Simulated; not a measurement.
Gas-phase electronic energies from the program, PBE0-D4/def2-TZVP geometries. CBS: MP2 limit from def2 TZ/QZ plus the TZ coupled-cluster correction, frozen cores. DFT in def2-TZVPP. For Se outer-core shells are correlated without core-valence functions, which leaves a few kJ/mol of doubt a bond. Scalar relativity is left out up to krypton. One conformer a species, not always the lowest.

Reaction (formal exchange of groups at the Si–Se bond): `C[SiH2][Se]C` + `CC(C)S` → `C[SiH2]C(C)S` + `C[Se]C`

`C[SiH2][Se]C`:

```xyz
12

C     0.742   -0.419   -1.579
Si    0.102   -1.273   -0.045
Se   -1.689   -0.219    0.875
C    -0.762    1.430    1.379
H     1.067    0.599   -1.354
H     1.598   -0.963   -1.987
H    -0.036   -0.369   -2.343
H     1.192   -1.353    0.968
H    -0.381   -2.643   -0.358
H    -0.438    1.974    0.494
H     0.087    1.202    2.021
H    -1.481    2.033    1.930
```

`CC(C)S`:

Z-matrix (Å, degrees):
```
C
C 1 1.518
H 1 1.090 2 111.4
H 1 1.094 2 110.6 3 120.1
H 1 1.094 2 110.4 3 -120.8
C 2 1.518 1 112.3 3 178.7
S 2 1.822 1 111.9 3 -54.5
H 2 1.095 1 109.0 3 57.8
H 6 1.094 2 110.6 1 61.2
H 6 1.095 2 110.4 1 -57.9
H 6 1.090 2 111.4 1 -178.7
H 7 1.344 2 96.4 1 -63.5
```

`C[SiH2]C(C)S`:

Cartesian coordinates in Å:
```
C -1.011 0.412 1.659
Si 0.059 1.145 0.317
C 0.455 -0.119 -1.028
C 1.114 -1.379 -0.482
S -1.082 -0.623 -1.874
H -1.921 -0.013 1.232
H -0.482 -0.377 2.199
H -1.295 1.180 2.383
H -0.627 2.300 -0.329
H 1.345 1.638 0.894
H 1.116 0.336 -1.771
H 2.055 -1.130 0.014
H 1.335 -2.092 -1.282
H 0.471 -1.883 0.244
H -1.531 0.606 -2.176
```

`C[Se]C`:

Cartesian coordinates in Å:
```
C -0.946 -0.868 0.679
Se -0.948 0.418 -0.774
C 0.936 0.873 -0.687
H -0.278 -1.698 0.450
H -1.964 -1.243 0.775
H -0.650 -0.388 1.611
H 1.178 1.303 0.285
H 1.549 -0.008 -0.875
H 1.122 1.613 -1.464
```

| level | ΔE (kJ/mol) | difference from CCSD(T)/CBS |
| --- | --- | --- |
| r2SCAN-D4 | 78.2 | -0.1 |
| PBE0-D4 | 78.2 | -0.1 |
| ωB97M-V | 74.6 | -3.7 |
| PBE | 76.8 | -1.5 |
| MP2/def2-TZVPP | 75.8 | -2.5 |
| CCSD(T)/def2-TZVPP | 74.3 | -4.0 |
| HF/def2-QZVPP | 84.0 | 5.7 |
| SCS-MP2/def2-QZVPP | 76.8 | -1.5 |
| MP2/CBS(def2) | 79.7 | 1.4 |
| CCSD/CBS(def2) | 79.4 | 1.1 |
| CCSD(T)/CBS | 78.3 | 0 |

Largest T1 diagnostic among the species: 0.010.

In def2-TZVPP, CCSD(T) changes the Hartree–Fock value by −9.9 kJ/mol (the triples alone add −1.2 kJ/mol) and MP2 changes it by −8.5 kJ/mol.

CCSD(T)/CBS has its own doubt, a few kJ/mol and more with outer-core shells, so smaller differences from it don't rank the levels.

Wall-clock times of runs on species here (9 to 15 atoms): PBE0-D4/def2-TZVPP single point (4 runs), 1.8 to 2.9 s each on 2 to 4 threads, plus one NVIDIA H100 GPU for one of the runs; B97M-V/def2-TZVPP single point (3 runs), 4.6 to 6 s each on 2 to 4 threads; MP2/def2-QZVPP single point (4 runs), 6 to 21 s each on 2 to 4 threads, plus one NVIDIA H100 GPU for one of the runs; PBE0-D4/def2-TZVP vibrational analysis (3 runs), 72 s to 2.3 min each on 2 to 4 threads. The processor was AMD EPYC 7R13 (where recorded). Some hosts and some GPUs were shared, so the times are rough. The program was a development build.
